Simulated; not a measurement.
Kinetic energies: the exact non-interacting value of the Kohn-Sham orbitals and orbital-free approximations, as 100 (|E| - |E exact|)/|E exact|, negative where the magnitude is too small. Species: Hg [Hg]; B2+ [He] 2s1; Ca16+ [He] 2s2; Cd [Kr] 4d10 5s2; Os3+ [Xe] 4f14 5d5. Method: non-relativistic Kohn-Sham, exchange-only B88, spin-polarised, spherical densities, point nucleus; computed with a radial shooting solver on a logarithmic mesh with Libxc functionals. Every spin shell is full or empty, so the densities are truly spherical. Functionals are evaluated on that one density, not self-consistently.

functional	Hg	B2+	Ca16+	Cd	Os3+
exact (hartree)	18409.2	23.3653	469.375	5465.19	16289.3
Thomas-Fermi	-4.62	-9.98	-11.10	-5.35	-4.72
von Weizsacker	-64.60	-4.95	-12.90	-57.89	-63.95
TF + vW	+30.78	+85.07	+76.01	+36.76	+31.32
LC94	+0.02	+0.38	-1.36	+0.08	-0.01
APBEK	+0.04	+0.34	-1.33	+0.13	+0.02
revAPBEK	+0.18	+1.17	-0.58	+0.31	+0.16
Pearson	-0.84	-3.94	-5.35	-0.92	-0.88
LKT	+15.90	+56.22	+48.49	+19.49	+16.21
DePristo-Kress	-0.20	-0.11	-2.53	-0.08	-0.22

Run times: 5 timed runs behind this took 0.13 to 0.48 s of wall time each (median 0.37 s), on one thread (processor not recorded).
